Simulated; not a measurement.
Species: Fm XXXVIII. Configuration: [Kr] 4d10 4f14 5s2 5p1 (the NIST ground configuration).

All-electron calculation, non-relativistic Kohn-Sham, PBE, spin-polarised, spherical densities, point nucleus; open shells are filled with parallel spins first (spin-orbit coupling, left out, can overturn this in heavy ions); relativity is left out, which matters for an element this heavy. Program: a radial shooting solver on a logarithmic mesh with Libxc functionals.

Energy parts (eV):
total: -833396.26
kinetic: 833287.79
electron-nucleus: -1897156.82
Hartree: 242719.06
exchange-correlation: -12246.30

Orbitals (lengths in bohr, moments of r in powers of bohr; r(90%) holds 90 % of the orbital's charge):
| orbital | occ. | eigenvalue (eV) | <r^4> | r(90%) | <1/r> | <r> |
|---|---|---|---|---|---|---|
| 1s up | 1 | -120685.5 | 2.341e-07 | 0.0268 | 99.44 | 0.01511 |
| 1s down | 1 | -120685.1 | 2.341e-07 | 0.0268 | 99.44 | 0.01511 |
| 2s up | 1 | -22287.10 | 0.00003606 | 0.0964 | 23.67 | 0.06303 |
| 2s down | 1 | -22286.91 | 0.00003606 | 0.0964 | 23.67 | 0.06303 |
| 2p up | 3 | -21664.41 | 0.00002224 | 0.0855 | 23.72 | 0.05309 |
| 2p down | 3 | -21664.08 | 0.00002224 | 0.0855 | 23.72 | 0.05309 |
| 3s up | 1 | -6640.723 | 0.001120 | 0.226 | 9.413 | 0.1556 |
| 3s down | 1 | -6640.498 | 0.001120 | 0.226 | 9.413 | 0.1556 |
| 3p up | 3 | -6331.193 | 0.0009619 | 0.219 | 9.383 | 0.1472 |
| 3p down | 3 | -6330.909 | 0.0009619 | 0.219 | 9.383 | 0.1472 |
| 3d up | 5 | -5754.296 | 0.0006008 | 0.195 | 9.344 | 0.1271 |
| 3d down | 5 | -5754.019 | 0.0006008 | 0.195 | 9.344 | 0.1271 |
| 4s up | 1 | -2570.965 | 0.01924 | 0.458 | 4.394 | 0.3233 |
| 4s down | 1 | -2570.411 | 0.01921 | 0.458 | 4.395 | 0.3232 |
| 4p up | 3 | -2423.106 | 0.01921 | 0.459 | 4.329 | 0.3207 |
| 4p down | 3 | -2422.516 | 0.01918 | 0.459 | 4.330 | 0.3206 |
| 4d up | 5 | -2147.178 | 0.01853 | 0.457 | 4.203 | 0.3123 |
| 4d down | 5 | -2146.581 | 0.01849 | 0.457 | 4.204 | 0.3122 |
| 4f up | 7 | -1763.940 | 0.01544 | 0.440 | 4.015 | 0.2904 |
| 4f down | 7 | -1763.390 | 0.01539 | 0.439 | 4.017 | 0.2902 |
| 5s up | 1 | -1329.661 | 0.2010 | 0.818 | 2.361 | 0.5904 |
| 5s down | 1 | -1326.364 | 0.2011 | 0.818 | 2.362 | 0.5903 |
| 5p up | 1 | -1262.168 | 0.2146 | 0.832 | 2.309 | 0.5979 |
| 5p down | 0 | -1258.886 | 0.2147 | 0.833 | 2.310 | 0.5979 |

The highest occupied level is 5p up at -1262.2 eV. The electron density at the nucleus is 7.243e+05 e/bohr^3. The density falls to 0.001 e/bohr^3 at r = 1.28 bohr. For comparison, the ionisation energy in NIST's Atomic Spectra Database is 1420 eV (theoretical). In exact Kohn-Sham theory the highest level is minus the ionisation energy, but local and semilocal functionals leave it too shallow, through self-interaction and a potential that decays too fast; potentials with the right tail come closer. Spin moment in Bohr magnetons: 1. Virial ratio -V/T = 2.00013. The spin density at the nucleus is -2.207 e/bohr^3 (1s -1.215, 2s 0.154, 3s 0.284, 4s -0.664, 5s -0.766). Summed over all electrons, <r^2> = 4.998 bohr^2, which gives a Langevin (diamagnetic) susceptibility term of -3.96 x 10^-6 cm^3/mol.

The run behind this took 0.17 s (wall time) on one thread (processor not recorded).
